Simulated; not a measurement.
C2H7CuSi⁻, that is Cu(C2H4)(SiH3) with one electron more. Total charge -1; doublet. Geometry PBE0-D4/def2-SVP, that of the neutral singlet; atoms count from 1.

```csv
atom,x (Å),y (Å),z (Å)
Cu1,-0.109,0.045,0.002
C2,1.913,-0.385,0.525
C3,1.593,-1.096,-0.588
H4,2.400,0.594,0.458
H5,1.823,-0.820,1.526
H6,1.234,-2.129,-0.524
H7,1.811,-0.715,-1.592
Si8,-2.237,0.941,0.036
H9,-2.451,1.961,1.127
H10,-3.341,-0.062,0.253
H11,-2.636,1.667,-1.224
```

The highest occupied level of the charge -1 doublet lies above zero (up to 1.34 eV). By energy differences its removal costs 0.38 eV (vertical, to the charge 0 singlet, at PBE0-D4/def2-TZVPD); a positive level beside a positive removal energy at the same level points to self-interaction error.

Question: Estimate the Mulliken populations from the PBE0/def2-TZVPD orbitals of the program.

Answer: 
```csv
atom,charge (e),spin (α − β),d electrons
Cu1,-0.82,0.34,9.81
C2,-0.39,0.38,–
C3,-0.42,0.38,–
H4,0.15,-0.02,–
H5,0.15,-0.02,–
H6,0.15,-0.02,–
H7,0.15,-0.02,–
Si8,0.29,-0.04,–
H9,-0.09,0.02,–
H10,-0.09,0.00,–
H11,-0.09,0.01,–
```
Mulliken values and Mayer orders depend strongly on the basis. With diffuse functions, as here, like atoms can get unlike values, and bond orders can come out too low or too high.

Question: Where does the spin sit?

Answer: Summed by element: Cu 0.34, C 0.76, H -0.06, Si -0.04, of 1 unpaired in all. Largest on single atoms: C3 0.38, C2 0.38, Cu1 0.34.

Question: And the Mayer bond orders between bonded heavy atoms (over 0.3)?

Answer: Cu1–C2 0.35 (2.13 Å); Cu1–C3 0.42 (2.13 Å); Cu1–Si8 0.83 (2.31 Å); C2–C3 1.03 (1.36 Å).
